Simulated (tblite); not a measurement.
Species: C4H11OSi (doublet state).
Atom-mapped SMILES: `[CH2:1][O:2][Si:3]([CH3:4])([CH3:5])[CH3:6]` (hydrogens: H7, H8 on C1; H9, H10, H11 on C4; H12, H13, H14 on C5; H15, H16, H17 on C6)

Structure optimised with GFN2-xTB, isolated species. This method treats the open shell by occupation alone, without spin polarisation.

Question: List the bond lengths, angles and torsions at this level.

Answer: 
| bond | length (bohr) |
| --- | --- |
| C1–O2 | 2.527 |
| O2–Si3 | 3.112 |
| Si3–C4 | 3.584 |
| Si3–C5, Si3–C6 | 3.610 |
| C1–H7 | 2.027 |
| C1–H8 | 2.024 |
| C4–H9 and 8 like bonds | 2.052 |

Bonds in one row agree within 0.02 bohr and their mean is given. A selection of angles:
| angle | degrees |
| --- | --- |
| O2–C1–H7 | 120.9 |
| O2–C1–H8 | 116.6 |
| H7–C1–H8 | 122.5 |
| C1–O2–Si3 | 133.5 |
| O2–Si3–C4 | 101.9 |
| O2–Si3–C5 | 110.7 |
| C4–Si3–C5 | 112.3 |
| C5–Si3–C6 | 108.7 |
| Si3–C4–H9 | 111.5 |
| H9–C4–H10 | 107.6 |

Torsions: C1–O2–Si3–C4 180° (antiperiplanar).

C1 (carbon bonded to O and 2 H) is planar (angles 122.5°, 120.9° and 116.6°, sum 360.0°, 0.00 Å off the plane of its three neighbours). Si3 (silicon bonded to 3 C and O) is distorted tetrahedral (angles from 101.9° to 112.3°).

Point group: Cs (every atom within 0.08 Å of its image). GFN2-xTB frequencies show an imaginary mode (100i cm⁻¹), so the point is no minimum at that level. Torsions: H–C1–O2–Si3 0° and 180°.

One conformer stands for the species.

All values are computed, not measured.

Wall times with 17 atoms in the input: GFN2-xTB geometry optimisation, 0.23 s; GFN2-xTB harmonic vibrations run, 0.42 s. They ran on one thread of Arm Neoverse V2. Each time covers all that its run computed. The hosts were shared, so the times are rough.
